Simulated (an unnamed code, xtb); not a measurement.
Breaking the Ga1–H2 bond in FGaH4O (SMILES O.[F][GaH2]) (multiplicity 1 held, fragments rigid). Energies count from the point at 1.557 Å.
Geometry at that point (charge 0, multiplicity 1):
```tsv
atom	x (Å)	y (Å)	z (Å)
Ga	0.3546	-0.4193	-0.0457
H	0.6278	-1.1926	1.2783
H	1.2666	-0.1870	-1.2956
F	-1.4140	-0.2832	-0.4327
O	0.0384	1.6280	0.6115
H	-0.9085	1.5997	0.3859
H	0.4416	2.3020	0.0500
```

```tsv
level	energy at R = 4.984 Å (kJ/mol)	cost
GFN2-xTB	383.0	-
R-HF/cc-pVDZ	671.3	-
U-HF/cc-pVDZ	282.3	-
R-MP2/cc-pVDZ	480.5	-
U-MP2/cc-pVDZ	337.1	-
R-SCS-MP2/cc-pVDZ	448.0	-
U-SCS-MP2/cc-pVDZ	348.0	-
R-CCSD/cc-pVDZ	382.9	-
U-CCSD/cc-pVDZ	351.2	-
R-CCSD(T)/cc-pVDZ	319.3	-
U-CCSD(T)/cc-pVDZ	351.0	-
CASSCF(2,2)/cc-pVDZ	322.2	-
SC-NEVPT2 on CASSCF(2,2)/cc-pVDZ	336.8	×1
FIC-NEVPT4(SD) on CASSCF(2,2)/cc-pVDZ	350.1	×1
FIC-MRCISD on CASSCF(2,2)/cc-pVDZ	347.8	-
FIC-MRCISD+Q on CASSCF(2,2)/cc-pVDZ	352.9	×1
```

The rows run from 282.3 (U-HF/cc-pVDZ) to 671.3 kJ/mol (R-HF/cc-pVDZ). In cc-pVDZ the value moves U-HF 282.3, U-MP2 337.1, U-CCSD 351.2, U-CCSD(T) 351.0, a shift of 68.8 from U-HF to U-CCSD(T). At this length R-CCSD ends too high (382.9) and R-CCSD(T) too low (319.3) beside U-CCSD(T) (351.0) and FIC-MRCISD+Q (352.9), which is a failure of coupled cluster on a closed-shell reference for a broken bond and not the bond's true energy.

Restricted levels (R-, RO-) in cc, def2 and unpolarised 6-31G sets keep to the state of the molecule at rest. U- levels take the lowest unrestricted solution at each point, which mixes spins at long bonds. Active spaces are followed from a long bond inwards. Curves can end on different states.

Correlated levels freeze the cores. Filled d and f shells under p-block atoms count as core.

Doubts at one or more of the structures used: a restricted determinant that unrestricted orbitals would lower (R-HF/cc-pVDZ, R-MP2/cc-pVDZ, R-SCS-MP2/cc-pVDZ, R-CCSD/cc-pVDZ, R-CCSD(T)/cc-pVDZ); a spin-contaminated determinant (U-HF/cc-pVDZ, U-MP2/cc-pVDZ, U-SCS-MP2/cc-pVDZ, U-CCSD/cc-pVDZ, U-CCSD(T)/cc-pVDZ); other coupled-cluster roots lie near (R-CCSD/cc-pVDZ, R-CCSD(T)/cc-pVDZ); T1 above 0.05 (R-CCSD/cc-pVDZ, R-CCSD(T)/cc-pVDZ).

Codes used: unnamed code (Gaussian basis) for Hartree–Fock, density functionals and correlated methods; xtb for the GFN methods.  The GFN methods have no spin term and hold the electronic entropy of 300 K.

Costs are rough ratios of core time to FIC-NEVPT4(SD) on CASSCF(2,2)/cc-pVDZ (about 5 s over the structures, on one shared machine); a dash marks a level with no comparable run of its own.

The unnamed code is a first-principles code.
